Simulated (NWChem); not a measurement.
System meant: InNH5F; SMILES of its parts N.[F][InH2]

Here is an NWChem input.

```
start job
memory heap 200 mb stack 900 mb global 1100 mb
geometry units angstroms noautoz
  In    -0.217987     0.435295    -0.006531
  H     -1.016758     0.928100     1.440076
  H     -0.339284     0.914614    -1.658617
  F      1.619935    -0.296141     0.399045
  N     -0.505027    -1.902560    -0.059506
  H     -0.695110    -2.366561    -0.946006
  H     -1.049128    -2.358480     0.670652
  H      0.495458    -1.996220     0.159950
end
basis spherical
  * library def2-svp
end
ecp
  In library def2-ecp
end
dft
  odft
  mult 2
  xc xpbe96 cpbe96
  iterations 150
  mulliken
end
task dft energy
```

End of the output:

```
 Summary of "ao basis" -> "" (spherical)
 ------------------------------------------------------------------------------
       Tag                 Description            Shells   Functions and Types
 ---------------- ------------------------------  ------  ---------------------
 *                          def2-svp                  on all atoms

 Summary of "ao basis" -> "ao basis" (spherical)
 ------------------------------------------------------------------------------
       Tag                 Description            Shells   Functions and Types
 ---------------- ------------------------------  ------  ---------------------
 In                         def2-svp                10       26   4s4p2d
 H                          def2-svp                 3        5   2s1p
 F                          def2-svp                 6       14   3s2p1d
 N                          def2-svp                 6       14   3s2p1d

 Summary of "ao basis" -> "ao basis" (spherical)
 ------------------------------------------------------------------------------
       Tag                 Description            Shells   Functions and Types
 ---------------- ------------------------------  ------  ---------------------
 In                         def2-svp                10       26   4s4p2d
 H                          def2-svp                 3        5   2s1p
 F                          def2-svp                 6       14   3s2p1d
 N                          def2-svp                 6       14   3s2p1d

      Symmetry analysis of basis
      --------------------------

        a'         52
        a"         27

  number of electrons :                   42
  multiplicity        :                    2
 ------------------------------------------------------------------------
  no. of electrons and multiplicity not compatible                  42
 ------------------------------------------------------------------------
 ------------------------------------------------------------------------
  current input line :
    26: task dft energy
 ------------------------------------------------------------------------
 ------------------------------------------------------------------------
 There is an error in the input file
 ------------------------------------------------------------------------
 For more information see the NWChem manual at https://nwchemgit.github.io

0: no. of electrons and multiplicity not compatible:Received an Error in Communication
```

Can this run be used? If not, why, and what is the fix?

The input was rejected before any calculation. Cause: the multiplicity doesn't fit the number of electrons (an even count wants an odd multiplicity, and the reverse). This input runs:
```
start job
memory heap 200 mb stack 900 mb global 1100 mb
geometry units angstroms noautoz
  In    -0.217987     0.435295    -0.006531
  H     -1.016758     0.928100     1.440076
  H     -0.339284     0.914614    -1.658617
  F      1.619935    -0.296141     0.399045
  N     -0.505027    -1.902560    -0.059506
  H     -0.695110    -2.366561    -0.946006
  H     -1.049128    -2.358480     0.670652
  H      0.495458    -1.996220     0.159950
end
basis spherical
  * library def2-svp
end
ecp
  In library def2-ecp
end
dft
  xc xpbe96 cpbe96
  iterations 150
  mulliken
end
task dft energy
```
It converges to -347.46629 Ha (PBE/def2-SVP with def2 effective core potentials on In).
